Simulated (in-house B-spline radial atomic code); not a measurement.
Successive ionisation energies of uranium; each step leads to the configuration of the next row (after the last: [Xe] 4f14 5d3/2(2)). Dirac energy differences include first-order Breit, QED and recoil terms. NIST's values go from ground level to ground level; the uncertainty of those that are theory runs from under 0.1 % in few-electron ions to several per cent in heavy many-electron ones. Computed with a radial B-spline atomic code at the basis-set limit: Dirac-Hartree-Fock, jj configuration that fills j = l - 1/2 first, finite nuclei.

A number in brackets counts the electrons of a j subshell.

| ion | configuration | ionisation energy (eV) | tabulated value (eV) | tabulated kind | computed minus tabulated (eV) | highest orbital | largest mean radius (bohr) |
| --- | --- | --- | --- | --- | --- | --- | --- |
| U13+ | [Xe] 4f14 5d10 6s1 | 227.5 | 227 | tabulated theory | 0.5 | 6s1/2 | 1.2992 |
| U14+ | [Xe] 4f14 5d10 | 323.2 | 323 | tabulated theory | 0.2 | 5d5/2 | 0.85211 |
| U15+ | [Xe] 4f14 5d3/2(4) 5d5/2(5) | 349.1 | 348 | tabulated theory | 1.1 | 5d5/2 | 0.84186 |
| U16+ | [Xe] 4f14 5d3/2(4) 5d5/2(4) | 375.5 | 375 | tabulated theory | 0.5 | 5d5/2 | 0.8324 |
| U17+ | [Xe] 4f14 5d3/2(4) 5d5/2(3) | 402.4 | 402 | tabulated theory | 0.4 | 5d5/2 | 0.82328 |
| U18+ | [Xe] 4f14 5d3/2(4) 5d5/2(2) | ? | ? | tabulated theory | ? | ? | ? |
| U19+ | [Xe] 4f14 5d3/2(4) 5d5/2(1) | ? | ? | tabulated theory | ? | ? | ? |
| U20+ | [Xe] 4f14 5d3/2(4) | 497.1 | 497 | tabulated theory | 0.1 | 5d3/2 | 0.77931 |
| U21+ | [Xe] 4f14 5d3/2(3) | 526.1 | 525 | tabulated theory | 1.1 | 5d3/2 | 0.77117 |

(1) Fill in the row of U18+.

(2) Fill in the row of U19+.

Results:

(1) ionisation energy (eV): 429.6; tabulated value (eV): 431; computed minus tabulated (eV): -1.4; highest orbital: 5d5/2; largest mean radius (bohr): 0.81448.

(2) ionisation energy (eV): 457.3; tabulated value (eV): 458; computed minus tabulated (eV): -0.7; highest orbital: 5d5/2; largest mean radius (bohr): 0.80598.

Run times: 10 timed runs behind this needed 0.79 to 1.4 s of wall time each (median 1.2 s), on one thread (processor not recorded).
